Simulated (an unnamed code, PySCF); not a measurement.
CH₄ClFOSi, SMILES CO[SiH](F)Cl.

The structure is a stationary point at B3LYP-D3(BJ)/def2-SVP. Other conformers were not sampled.

Vertical ionisation energy (IE) and electron affinity (EA) in eV. Rows of orbital energies are one-electron estimates. Where ΔSCF, EOM or ADC give a negative EA the extra electron is unbound and the value depends on the basis.

```json
[
 {"level": "−ε(HOMO), −ε(LUMO), CAM-B3LYP/def2-TZVP (PySCF)", "IE": "10.45", "EA": "-1.64"},
 {"level": "−ε(HOMO), −ε(LUMO), PBE/def2-TZVP (PySCF)", "IE": "7.37", "EA": "0.20"},
 {"level": "ΔSCF, PBE0/def2-SVPD (unnamed code), final states of multiplicity 2 and 2", "IE": "11.26", "EA": "-1.54"},
 {"level": "ΔSCF, PBE/def2-SVPD (unnamed code), final states of multiplicity 2 and 2", "IE": "10.74", "EA": "-1.35"}
]
```

Task: What vertical singlet–triplet gap does ΔSCF give with PBE0/def2-SVPD (unnamed code) and with PBE/def2-SVPD (unnamed code)? (The exact figures need the calculation; the answer reports its results.)

Result: 7.86 and 7.22 eV (triplet above singlet where positive).
